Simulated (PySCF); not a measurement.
$^{29}$Si chemical shifts

Computational details: structure optimised with GFN2-xTB, GIAO PBE0/pcSseg-1 shieldings, in PySCF 2.14.0 with density-fitted response routines (non-relativistic, no solvent model, one computed conformer, rapidly exchanging positions averaged).

Shieldings were converted by a linear fit to measured shifts: $^{29}$Si: δ = 279.94 − 0.822σ (rms 8.9 ppm, 72 shifts, 25.8 ppm with the 6 outliers that the fit left out vs TMS, solution or neat liquid). Occasional misses reach two or three times the rms, and more in compound classes unlike the fitted ones.

Problem. Give the $^{29}$Si shifts of `C=C(CO)[Si@@H](O)[SiH2]NC`, `NC(=O)[SiH2][C@H]([SiH3])CCO`, `CS[SiH2]S/C=C\C(F)(F)F`, `CC[SiH2][C@@H](F)[Si@@H](F)CCl`, `C=C(C[Si@@H](O)N[SiH3])OC`, `C=C[SiH2]C([SiH3])([SiH3])C=O`, `FC(F)(F)S[C@@H]1CSC[SiH2]1`.

Solution. 
```csv
compound,environment,δ (ppm)
[CH2:1]=[C:2]([CH2:3][OH:4])[Si@@H:5]([OH:6])[SiH2:7][NH:8][CH3:9],"Si5: silicon bonded to C, O, Si, H",-25.6
[CH2:1]=[C:2]([CH2:3][OH:4])[Si@@H:5]([OH:6])[SiH2:7][NH:8][CH3:9],"Si7: silicon bonded to N, Si, 2 H",-51.6
[NH2:1][C:2](=[O:3])[SiH2:4][C@H:5]([SiH3:6])[CH2:7][CH2:8][OH:9],"Si4: silicon bonded to 2 C, 2 H",-49.4
[NH2:1][C:2](=[O:3])[SiH2:4][C@H:5]([SiH3:6])[CH2:7][CH2:8][OH:9],"Si6: silicon bonded to C, 3 H",-59.1
CS[SiH2]S/C=C\C(F)(F)F,"silicon bonded to 2 S, 2 H",-14.0
[CH3:1][CH2:2][SiH2:3][C@@H:4]([F:5])[Si@@H:6]([F:7])[CH2:8][Cl:9],"Si6: silicon bonded to 2 C, F, H",-1.2
[CH3:1][CH2:2][SiH2:3][C@@H:4]([F:5])[Si@@H:6]([F:7])[CH2:8][Cl:9],"Si3: silicon bonded to 2 C, 2 H",-38.8
[CH2:1]=[C:2]([CH2:3][Si@@H:4]([OH:5])[NH:6][SiH3:7])[O:8][CH3:9],"Si4: silicon bonded to C, N, O, H",-17.9
[CH2:1]=[C:2]([CH2:3][Si@@H:4]([OH:5])[NH:6][SiH3:7])[O:8][CH3:9],"Si7: silicon bonded to N, 3 H",-58.9
[CH2:1]=[CH:2][SiH2:3][C:4]([SiH3:5])([SiH3:6])[CH:7]=[O:8],"Si3: silicon bonded to 2 C, 2 H",-40.4
[CH2:1]=[CH:2][SiH2:3][C:4]([SiH3:5])([SiH3:6])[CH:7]=[O:8],"Si5/6: silicon bonded to C, 3 H (×2)",-65.3
FC(F)(F)S[C@@H]1CSC[SiH2]1,"silicon bonded to 2 C, 2 H, in a 5-membered ring",-25.0
```

Cost: 7 timed runs behind this (PBE0/pcSseg-1 NMR shielding; inputs of 17 to 22 atoms) took 39 s to 1.7 min of wall time each (median 58 s), on one thread of various AMD EPYC, Arm Neoverse and Intel Xeon processors. The hosts were shared with other jobs, which can slow a run.
